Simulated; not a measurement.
Input:

Input:
```yaml
crystal:
  periodic: [false, false, false]
  atoms:
    - {symbol: Ta, position_ang: [0.00000000, 0.00000000, 0.00000000]}
    - {symbol: O, position_ang: [-0.00000000, -0.00000000, -1.90186068]}
    - {symbol: H, position_ang: [-0.00000000, -0.00000000, -2.85548913]}
    - {symbol: O, position_ang: [0.00000000, 0.00000000, 1.90186068]}
    - {symbol: H, position_ang: [0.00000000, 0.00000000, 2.85548913]}
basis:
  gaussian:
    orbitals: def2-TZVP
hamiltonian:
  xc: {name: PBE}
magnetization: {spin_polarized: true, initial_magnetization: 3}
relax: {f_tol: 0.003, max_steps: 100}
```

Question: What final total energy does it print?

Answer: -208.63462 Eh (PBE/def2-TZVP). The basis has 114 functions.

This is quartet Ta(OH)2, held linear by the symmetry of its start; no frequencies were computed, so it may be a saddle rather than a minimum. The spin state was set by rule; other spins were not relaxed.
